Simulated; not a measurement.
Problem. Valence configurations of Bk I (all share [Rn]). Method: Dirac Kohn-Sham, PBE, spin-unpolarised, spherical densities, point nucleus; open shells fill j = l - 1/2 first; computed with a radial shooting solver on a logarithmic mesh with Libxc functionals. Order these by energy: 5f9 6d0.5 7s1.5; 5f7 7s2 7p2; 5f8 6d1 7s2; 5f8.5 6d0.5 7s2; 5f8.5 7s2 7p0.5; 5f9 7s1 7p1; 5f9 7p2; 5f9 7s2; 5f7.5 6d0.5 7s2 7p1.

Solution. From the lowest, in eV above it: 5f9 7s2 0.000; 5f8.5 6d0.5 7s2 1.046; 5f8.5 7s2 7p0.5 1.223; 5f9 6d0.5 7s1.5 1.402; 5f9 7s1 7p1 2.704; 5f8 6d1 7s2 2.752; 5f9 7p2 5.547; 5f7.5 6d0.5 7s2 7p1 6.465; 5f7 7s2 7p2 12.582. NIST lists [Rn] 5f9 7s2 as the ground configuration; this level of theory agrees among the configurations tried. The energies are those of spherical spin-averaged densities, not of single terms. No valid solution was reached for [Rn] 5f10 7s1.

Timing: 10 timed runs behind this (1 unconverged or failed) lasted 0.16 to 1.6 s of wall time each (median 0.17 s), on one thread (processor not recorded).
